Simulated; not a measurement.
**Two structures, one formula**

The two ends of one reaction step of CH7BFN, singlet (PBE0-D4/def2-TZVP).

A:

```
11
angstrom
B -0.4884 -0.1731 -1.2554
F -0.8395 -1.5033 -1.0037
H 0.6044 -0.0405 -1.7779
H -1.3778 0.4813 -1.7701
H -1.2101 0.4005 0.7135
N -0.3132 0.4817 0.2412
C 0.7413 -0.1541 1.0456
H -0.1293 1.4738 0.1251
H 0.5231 -1.2181 1.1081
H 1.6898 -0.0248 0.5269
H 0.7996 0.2764 2.0465
```

B:

```xyz
11
angstrom
B 0.0492 0.1919 -1.4593
F -2.2207 -1.0361 0.6124
H 0.7167 -0.7396 -1.7999
H -0.6176 0.8261 -2.2210
H -1.5201 -0.5554 0.2193
N 0.0189 0.5337 -0.1076
C 0.8477 -0.0318 0.9441
H -0.4752 1.3696 0.1721
H 1.3333 -0.9297 0.5641
H 1.6193 0.6749 1.2597
H 0.2485 -0.3038 1.8161
```

Basis: def2-TZVPP; cores frozen in the correlated methods. B3LYP uses VWN-RPA correlation.

Problem. Which structure is lower at CCSD(T), and by how much? (To be estimated.)

Solution. Computed: A, by 80.7 kJ/mol (electronic energy, against the other). By their contacts, A is CH₇BFN ([CH3][NH2][BH2][F]) and B is a complex of CH₆BN ([BH2][NH][CH3]) + HF.

All methods give the same order:

```tsv
method	E(B) − E(A) (kJ/mol)
SPW92	93.7
PBE-D4	75.4
BLYP-D4	66.6
r2SCAN-D4	84.6
B97M-V	86.6
PBE0-D4	81.9
B3LYP-D4	73.3
r2SCAN0-D4	87.4
BHLYP-D4	81.2
CAM-B3LYP-D4	80.4
wB97X-V	83.7
wB97M-V	80.7
B2PLYP	75.5
PBE-QIDH	85.8
RPA on PBE	80.1
HF	76.3
MP2	79.5
CCSD	81.3
CCSD(T)	80.7
```

T1 diagnostic: at most 0.012.

Labels in which every atom is bracketed show which atoms are joined, not bond orders.

For scale, one of the runs: CCSD(T)/def2-TZVPP, 222 basis functions, launched by `dft run in.yaml --threads 4 --pin off --events-out ev --progress --plain --max-ram 9574MiB`. The run took 69 s on 4 CPU threads of an Arm Neoverse V1 (shared host), with 3.7 GiB of host memory at its peak.
